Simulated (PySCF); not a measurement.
## One molecule, many functionals

C2H9AsOSi2.
SMILES: `C=C[Si@@H]([AsH2])O[SiH3]`

Linear-response calculations in the def2-SVPD basis (PySCF; singlets by full response, triplets Tamm–Dancoff, core orbitals frozen in the response; HF means time-dependent Hartree–Fock). 'Strongest' is the level of largest summed f among the singlets computed (10 roots, of which the last may lack a degenerate partner); it can jump between rows when another state enters that window. S1 is the lowest singlet of each run and needn't be the same state throughout; f(S1) is that of one state. Geometry: PBE0-D3(BJ)/def2-SVP, one conformer, isolated molecule. Relativistic effects, spin–orbit coupling among them, are left out although an element past zinc is present.

```json
{"functional": "LDA", "kind": "LDA", "S1 (eV)": "4.22", "f(S1)": "0.001", "strongest (eV)": "6.29", "T1 (eV)": "4.15", "HOMO (eV)": "-6.33", "gap (eV)": "4.19", "ionisation energy, ΔSCF (eV)": "8.94"}
{"functional": "PBE", "kind": "GGA", "S1 (eV)": "4.35", "f(S1)": "0.001", "strongest (eV)": "6.34", "T1 (eV)": "4.25", "HOMO (eV)": "-6.23", "gap (eV)": "4.32", "ionisation energy, ΔSCF (eV)": "8.82"}
{"functional": "B3LYP", "kind": "global hybrid, 20% exact exchange", "S1 (eV)": "5.09", "f(S1)": "0.002", "strongest (eV)": "6.64", "T1 (eV)": "4.24", "HOMO (eV)": "-7.09", "gap (eV)": "5.96", "ionisation energy, ΔSCF (eV)": "9.15"}
{"functional": "PBE0", "kind": "global hybrid, 25% exact exchange", "S1 (eV)": "5.26", "f(S1)": "0.002", "strongest (eV)": "6.92", "T1 (eV)": "4.15", "HOMO (eV)": "-7.29", "gap (eV)": "6.36", "ionisation energy, ΔSCF (eV)": "9.16"}
{"functional": "BHandHLYP", "kind": "global hybrid, 50% exact exchange", "S1 (eV)": "6.03", "f(S1)": "0.006", "strongest (eV)": "7.20", "T1 (eV)": "4.06", "HOMO (eV)": "-8.23", "gap (eV)": "8.34", "ionisation energy, ΔSCF (eV)": "9.25"}
{"functional": "wB97X-D", "kind": "range-separated hybrid", "S1 (eV)": "5.84", "f(S1)": "0.005", "strongest (eV)": "7.12", "T1 (eV)": "4.32", "HOMO (eV)": "-9.05", "gap (eV)": "9.92", "ionisation energy, ΔSCF (eV)": "9.29"}
{"functional": "HF", "kind": "Hartree–Fock", "S1 (eV)": "6.74", "f(S1)": "0.021", "strongest (eV)": "7.59", "T1 (eV)": "3.50", "HOMO (eV)": "-9.68", "gap (eV)": "11.96", "ionisation energy, ΔSCF (eV)": "not settled"}
```

S1 runs from 4.22 eV (LDA) to 6.74 eV (HF), a spread of 2.52 eV, while the orbital gap spreads over 7.8 eV. Along PBE (0%), B3LYP (20%), PBE0 (25%), BHandHLYP (50%), HF (100%) S1 rises with the share of exact exchange. −ε(HOMO) comes closest to its own ΔSCF ionisation energy with wB97X-D (-0.24 eV) and misses most with LDA (-2.61 eV). 'Not settled' means that the ion's SCF failed to converge or may have ended in another state than the lowest.

Wall time of the runs with 15 atoms in the input: TDDFT HF/def2-SVPD, 77 s; TDDFT wB97X-D/def2-SVPD, 3.5 min; TDDFT BHandHLYP/def2-SVPD, 3.5 min; TDDFT LDA/def2-SVPD, 4.5 min; TDDFT B3LYP/def2-SVPD, 5 min; TDDFT PBE0/def2-SVPD, 5.5 min; TDDFT PBE/def2-SVPD, 6.3 min. They ran on one thread (processor not recorded). This isn't a like-for-like benchmark.
